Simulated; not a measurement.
Input:

Input:
```yaml
crystal:
  periodic: [false, false, false]
  atoms:
    - {symbol: Ga, position_ang: [-0.00080611, -0.28750897, 0.00089471]}
    - {symbol: O, position_ang: [-0.00546492, -1.94912209, 0.00606552]}
    - {symbol: O, position_ang: [0.68809235, 1.52959427, -0.03631499]}
    - {symbol: O, position_ang: [-0.67950373, 1.53362507, 0.02678248]}
basis:
  gaussian:
    orbitals: aug-cc-pVDZ
magnetization: {spin_polarized: true, initial_magnetization: 1}
correlation: {method: ccsd_t, electrons: outside_noble_gas}
output: {forces: true}
```

### Question
What final total energy does it print?

### Answer
-2148.34995 Eh (CCSD(T)/aug-cc-pVDZ). The basis has 105 functions.

It need not be the lowest isomer of its formula.
